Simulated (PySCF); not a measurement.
C₆H₆ClO₂ (doublet state).
Atom-mapped SMILES: `[O:1]=[CH:2][O:3][C@@H:4]1[CH:5]=[CH:6][C:7]1[CH2:8][Cl:9]` (hydrogens: H10 on C2; H11 on C4; H12 on C5; H13 on C6; H14, H15 on C8)

Structure used (GFN2-xTB), in Å, numbered top down from 1:
```xyz
15
C6H6ClO2 angstrom
O     -0.8867   -1.4381   -1.9688
C     -1.5707   -0.5167   -1.6347
O     -1.5898    0.0629   -0.4476
C     -0.6812   -0.4516    0.5210
C     -0.7338    0.2443    1.8665
C      0.5696    0.6739    1.7372
C      0.7450    0.1003    0.4700
C      1.7252    0.1437   -0.5963
Cl     1.3507    1.5709   -1.7045
H     -2.3079   -0.0153   -2.2830
H     -0.7457   -1.5451    0.5334
H     -1.5173    0.3567    2.5854
H      1.2302    1.2219    2.3834
H      1.6722   -0.7273   -1.2477
H      2.7357    0.3275   -0.2361
```

The hyperfine couplings belong to this conformer and change with its torsions.

Level of theory: UKS B3LYP, pcH-1 on C Cl H O, non-relativistic, mean-field spin-orbit, GIAO (PySCF). Isolated species at its GFN2-xTB geometry (one conformer only). A GFN2-xTB geometry isn't a minimum of the functional, and hyperfine couplings can be far from their values at a DFT geometry. No stability test was run, so a lower SCF solution isn't excluded. ⟨S²⟩ is 0.775 where a pure state has 0.75.

Task: Predict the first-order ENDOR lines of C7, C5, C6, C4, H12, H14, H15, H11, H13 and Cl9 under fast tumbling at B = 343.5 mT (X band).

Result: ν± = |νn ± a/2|, one line for each electron-spin manifold; νn = |g_N| × 7.62259 MHz/T × B.

| nuclei | isotope | g_N | νn (MHz) | a_iso (MHz) | lower line (MHz) | upper line (MHz) |
| --- | --- | --- | --- | --- | --- | --- |
| C7 | 13C | 1.4048 | 3.68 | 67.52 | 30.08 | 37.44 |
| C5 | 13C | 1.4048 | 3.68 | 60.34 | 26.49 | 33.85 |
| C6 | 13C | 1.4048 | 3.68 | -45.59 | 19.12 | 26.47 |
| C4 | 13C | 1.4048 | 3.68 | -29.95 | 11.30 | 18.65 |
| H12 | 1H | 5.5857 | 14.63 | -41.81 | 6.28 | 35.53 |
| H14 | 1H | 5.5857 | 14.63 | 18.01 | 5.62 | 23.63 |
| H15 | 1H | 5.5857 | 14.63 | 13.70 | 7.78 | 21.48 |
| H11 | 1H | 5.5857 | 14.63 | 11.95 | 8.65 | 20.60 |
| H13 | 1H | 5.5857 | 14.63 | 9.85 | 9.70 | 19.55 |
| Cl9 | 35Cl | 0.5479 | 1.43 | 37.77 | 17.45 | 20.32 |

The rows for 13C, of low natural abundance, apply to labelled samples.

Task: Which pairs are centred on the nuclear Larmor frequency, and which on half the coupling?

Result: Centred on νn, since |a| < 2νn: H14, H15, H11 and H13. Centred on |a|/2 and split by 2νn: C7, C5, C6, C4, H12 and Cl9.

Task: At what field would the lower line of H13 fall to zero frequency?

Result: Where νn = |a|/2, that is B = 4.93 MHz/(5.5857 × 7.62259 MHz/T) = 116 mT, as far as first order holds there.

Couplings of abundant isotopes left out: H10 (0.9 MHz).

Main isotope only: 35Cl (natural samples also hold 24 % 37Cl, magnetic too, which adds its own pattern).

Largest spin populations (Mulliken): C7 (+0.65), C5 (+0.62), C6 (-0.25) and Cl9 (+0.09). The positive populations add up to 1.39 and the negative ones to -0.39, together 2S = 1. The angles at C7 add up to 359.3°, so it is planar.

Timing: the PySCF run behind this (15 atoms in its input) took 1.7 min on one thread of Arm Neoverse V2, with a peak memory of 1 GiB. The host was shared, so the time is rough.
